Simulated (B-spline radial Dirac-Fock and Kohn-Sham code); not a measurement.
**Th⁴⁺: non-radiative channels of the 4p1/2 vacancy**

System: the Th⁴⁺ ion, [Xe] 4f14 5d10 6s2 6p6, inside a Watson sphere of charge -4 and radius 2.2 Å (a model of the Madelung potential; inside it an electron's potential energy is raised by 26.2 eV).

Input file task.json (cfg lists n, l and occupation; rrms is the nuclear radius in fm):

```json
{"items": [{
  "Z": 90,
  "q": 4,
  "cfg": [[1, 0, 2], [2, 0, 2], [2, 1, 6], [3, 0, 2], [3, 1, 6], [3, 2, 10], [4, 0, 2], [4, 1, 6], [4, 2, 10], [4, 3, 14], [5, 0, 2], [5, 1, 6], [5, 2, 10], [6, 0, 2], [6, 1, 6]],
  "A": 232,
  "rrms": 5.7848,
  "watson": [-4, 2.2],
  "do": ["binding", "quiet", "decay"],
  "holes": ["K", "L1", "L2", "L3", "M1", "M2", "M3", "M4", "M5", "N1", "N2", "N3", "N4", "N5", "N6", "N7"]
}]}
```

Launch: `python xray_run.py task.json out`

Level of theory: one-electron (LDA, Dirac) transition rates at Dirac-Fock energies; a radial finite-basis atomic code. Kinetic energies are configuration averages from the vacuum level; the two-hole energies are estimated from single-hole states.

```tsv
transition	kinetic energy (eV)	width (meV)	share (%)
N2-N4N6	58.29	1410	10.6
N2-N4N7	64.28	3300	24.8
N2-N3O4	68.60	215	1.6
N2-N3O5	76.08	339	2.6
N2-N5N6	93.18	687	5.2
N2-N5N7	104.8	191	1.4
N2-N4O1	114.5	728	5.5
N2-N5O1	152.2	114	0.9
N2-N4O2	178.2	587	4.4
N2-N5O2	215.6	482	3.6
N2-N4O3	226.1	764	5.7
N2-N5O3	263.9	103	0.8
N2-N4O4	323.9	417	3.1
N2-N4O5	330.8	630	4.7
N2-N4P1	381.0	150	1.1
N2-N4P2	403.0	103	0.8
N2-N4P3	412.8	136	1.0
N2-N6N7	437.9	225	1.7
N2-N6O1	488.6	99.0	0.7
N2-N6O2	552.3	392	3.0
N2-N7O2	561.3	605	4.5
N2-N6O4	697.8	115	0.9
N2-N6O5	705.0	96.0	0.7
N2-N7O4	706.8	246	1.9
```

Coster-Kronig rates are the weakest part of this model and often come out 1.5 to 2.5 times too large. Super-Coster-Kronig decay this fast strains the one-particle picture, and such widths tend to come out too large. The listed channels hold 91 % of the non-radiative rate. Summed by principal shells, of 13.3 eV in all: NNO 46.6 %, NNN 44.1 %, NNP 6.1 %, NOO 2.6 %, NOP 0.6 %.

Values without a named source are computed, but for edge energies of neutral atoms, which are taken from tables.
